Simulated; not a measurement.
Values are calculated unless marked as measured or tabulated.
All-electron atom: Es in [Xe] 4f14 5d10 5f11 6s1 6p6 7s2 6f1 (not the ground configuration). Level of theory: scalar-relativistic Kohn-Sham, BP86, spin-unpolarised, spherical densities, finite nucleus; Fermi nuclear charge, rms radius 5.85 fm (estimated from 0.836 A^(1/3) + 0.57 fm) (a radial shooting solver on a logarithmic mesh with Libxc functionals).

Unscreened Slater integrals over Kohn-Sham orbitals (eV).

integral        value
F0(6f,6f)      1.4632
F2(6f,6f)     0.89427
F4(6f,6f)     0.62454
F6(6f,6f)     0.47307
F0(6f,7s)      1.7466
G3(6f,7s)   0.0082855
F0(6f,5f)      1.7478
F2(6f,5f)    0.015962
F4(6f,5f)   0.0010111
F6(6f,5f)  0.00039348
G0(6f,5f)  0.00053318
G2(6f,5f)  0.00050673
G4(6f,5f)  0.00037015
G6(6f,5f)  0.00028182
F0(6f,6p)      1.7476
F2(6f,6p)    0.029470
G2(6f,6p)  0.00030648
G4(6f,6p)  0.00025309
F0(7s,7s)      7.3726
F0(7s,5f)      9.3162
G3(7s,5f)     0.52206
F0(7s,6p)      8.9901
G1(7s,6p)     0.95926
F0(5f,5f)      22.337
F2(5f,5f)      11.006
F4(5f,5f)      7.1639
F6(5f,5f)      5.2527
F0(5f,6p)      17.453
F2(5f,6p)      7.5865
G2(5f,6p)      4.9017
G4(5f,6p)      3.6173
F0(6p,6p)      15.365
F2(6p,6p)      8.3876

Derived for the open shells (J is the average intra-shell exchange parameter used in DFT+U). 5f: F4/F2 = 0.651, F6/F2 = 0.477, J = (286 F2 + 195 F4 + 250 F6)/6435 = 0.9103 eV. 6f: F4/F2 = 0.698, F6/F2 = 0.529, J = (286 F2 + 195 F4 + 250 F6)/6435 = 0.07705 eV.

The run behind this took 0.5 s of wall time on one thread (processor not recorded).
